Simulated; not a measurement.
Reactions of GeH$_{7}$NO$_{3}$Si (`[OH][GeH2][NH][SiH](O)O`).

Isolated molecules relaxed with PBE0-D4/def2-TZVP; ΔE leaves out vibrations. CCSD(T)/CBS is the MP2 limit (def2-TZVPP, def2-QZVPP) plus CCSD(T) − MP2 in def2-TZVPP, frozen cores. This one scheme is used for every species. Functionals use def2-TZVPP. B3LYP here is the variant with VWN-RPA as its local correlation; programs differ in this. For Ge outer-core shells are correlated without core-valence functions, which leaves a few kJ/mol of doubt a bond. Scalar relativity is left out up to krypton. One conformer a species, not always the lowest.

| reaction | B3LYP-D4 (kJ/mol) |
| --- | --- |
| `[OH][GeH2][NH][SiH](O)O` + `C1=CN1` → `[OH][GeH2][C]1=CN1` + `N[SiH](O)O` | 22 |
| `[OH][GeH2][NH][SiH](O)O` + H₂ → `O[SiH2]O` + `[NH2][GeH2][OH]` | 84 |
| `[OH][GeH2][NH][SiH](O)O` + `[SiH3][O][GeH3]` → `O[SiH](O)[O][GeH3]` + `[OH][GeH2][NH][SiH3]` | 3 |
| `[OH][GeH2][NH][SiH](O)O` + H₂ → `[OH][GeH3]` + `N[SiH](O)O` | 22 |
| `[OH][GeH2][NH][SiH](O)O` + `C[SiH](F)S` → `C[SiH](F)S[SiH](O)O` + `[NH2][GeH2][OH]` | 20 |

**Question.** Give the CCSD(T)/CBS values in the same order. (Best estimate.)

**Answer.** Computed: 22, 84, 2, 25, 21 kJ/mol.

Largest T1 diagnostic: 0.012, for `[OH][GeH2][C]1=CN1`.

Wall-clock times of runs on species here: PBE0-D4/def2-TZVP vibrational analysis (8 runs), 0.15 s to 1.7 min each. They ran on 2 to 4 threads of various AMD EPYC, Arm Neoverse and Intel Xeon processors (where recorded). Some shared hosts; development build.
